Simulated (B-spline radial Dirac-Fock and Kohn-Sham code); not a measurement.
## How the binding energies of Am⁷⁴⁺ add up

System: americium as Am⁷⁴⁺ in the configuration [Ar] 3d3; nuclear rms radius 5.9048 fm (A = 243).

The run's input, task.json:

```json
{"items": [{
  "Z": 95,
  "q": 74,
  "cfg": [[1, 0, 2], [2, 0, 2], [2, 1, 6], [3, 0, 2], [3, 1, 6], [3, 2, 3]],
  "A": 243,
  "rrms": 5.9048,
  "do": ["binding"]
}]}
```

Launch: `python xray_run.py task.json out`

Calculated with a radial B-spline solver, using multi-electron Dirac-Fock with separately optimised hole states, Breit and Lamb-shift corrections added in first order. The model has no electron correlation. Energies are counted from the vacuum level.

All terms are in eV, carry their sign (relaxation lowers the binding energy) and add up to the binding energy; ⟨r⟩ is the mean radius of the orbital in the initial state.

| subshell | −ε (Koopmans) | relaxation | Breit | self-energy | vacuum polarisation | binding energy | ⟨r⟩ (bohr) |
| --- | --- | --- | --- | --- | --- | --- | --- |
| K | 132043.9 | -47.57 | -537.70 | -390.06 | 102.02 | 131170.6 | 0.013 |
| L1 | 29952.3 | -12.82 | -68.35 | -66.29 | 16.77 | 29821.6 | 0.053 |
| L2 | 29144.5 | -16.91 | -110.53 | -7.28 | 2.27 | 29012.0 | 0.043 |
| L3 | 24586.9 | -12.50 | -56.33 | -6.57 | -0.43 | 24511.1 | 0.053 |
| M1 | 11511.4 | -1.78 | -16.33 | -17.25 | 4.35 | 11480.3 | 0.134 |
| M2 | 11173.8 | -2.31 | -26.48 | -2.59 | 0.70 | 11143.1 | 0.125 |
| M3 | 9988.5 | -1.63 | -13.36 | -2.21 | -0.11 | 9971.2 | 0.141 |
| M4,5 | 9437.3 | -2.21 | -8.43 | 0.32 | -0.13 | 9426.8 | 0.125 |

For the deepest level, K (1s), the Breit terms make up -0.410 % of the binding energy, QED -0.220 % and orbital relaxation -0.036 %.

Spin-orbit splittings: 2p 4500.9 eV, 3p 1172.0 eV.

Going to the tabulated ground configuration of the next ion removes an electron from M4,5 (3d), computed at 9426.8 eV. NIST lists 9560 ± 90 eV as the ionisation energy of this species (theoretical), +133.17 eV from the computed value. Where a p, d or f shell is open in either ion the computed value averages over both j values and all terms, while the table refers to the lowest levels; that difference holds spin-orbit splitting (largest in heavy or highly charged ions), term energies where several electrons share open shells, and correlation, and it can reach 10 % or more.
